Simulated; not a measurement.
Saddle point of C₂H₇AlF₂, closed shell (CH₃AlF₂ ([CH3][Al]([F])[F]) + CH₄ → C₂H₆AlF ([CH3][Al]([CH3])[F]) + HF (still joined by a long Al–F bond); bonds formed: Al1–C6, F2–H5; bonds broken: H5–C6; bonds weakened to dative contacts: Al1–F2), PBE0-D4/def2-TZVP structure:

```
12
angstrom
Al -0.6493 -0.1992 0.0759
F -0.1732 -1.3476 -1.4200
C 0.1528 -0.8284 1.7205
F -2.2942 -0.0261 -0.0312
H 0.1709 -0.3944 -1.6250
C 0.3350 1.1531 -1.0980
H 0.0274 -0.1010 2.5282
H 1.2249 -1.0135 1.6092
H -0.3131 -1.7597 2.0557
H -0.3843 1.9767 -1.1479
H 0.6928 1.0610 -2.1365
H 1.2101 1.4791 -0.5306
```

Energies are electronic, without zero-point energy. Barriers and step energies count from the start structure reached by relaxing down the imaginary mode; all methods use the PBE0-D4 structures, on which another method's saddle can fall below an end. Computed with an electronic-structure code (basis: def2-TZVPP, with def2-QZVPP for the basis limit); correlated methods freeze the cores. B3LYP uses VWN-RPA correlation. Extrapolation: Hartree–Fock as exp(−7.88 √X), correlation as X^−2.97.

```tsv
method	barrier (eV)	step energy (eV)
SPW92	?	1.291
PBE-D4	1.690	1.488
BLYP-D4	1.906	1.638
r2SCAN-D4	?	1.585
B97M-V	1.974	1.639
PBE0-D4	1.778	1.518
B3LYP-D4	1.953	1.645
r2SCAN0-D4	1.860	1.590
BHLYP-D4	2.075	1.690
CAM-B3LYP-D4	1.936	1.618
wB97X-V	1.905	1.594
wB97M-V	?	1.566
B2PLYP	1.969	1.644
PBE-QIDH	1.867	1.566
RPA on PBE	1.923	1.585
HF	2.402	1.850
MP2	1.919	1.617
CCSD	2.012	1.639
CCSD(T)	1.939	1.600
```

(1) Fill in the withheld barriers. (An estimate is asked for; the value comes from the calculation.)

T1 diagnostic: at most 0.012.

## Answers

(1) Computed: r2SCAN-D4 1.808; wB97M-V 1.884; SPW92 1.416 eV. Each is the energy of the saddle less that of the start structure, by the same method.

For comparison, the barrier by CCSD(T) at an estimated basis limit (MP2 extrapolated from triple and quadruple zeta, plus CCSD(T) − MP2 in triple zeta) is 1.958 eV.

Labels in which every atom is bracketed show which atoms are joined, not bond orders.

For scale, one of the runs: CCSD(T)/def2-TZVPP, 264 basis functions, launched by `dft run in.yaml --threads 8 --pin off --events-out ev --progress --plain --max-ram 19148MiB`. The run took 33 s on 8 CPU threads of an Intel Xeon Platinum 8559C (shared host), with 6.7 GiB of host memory at its peak.
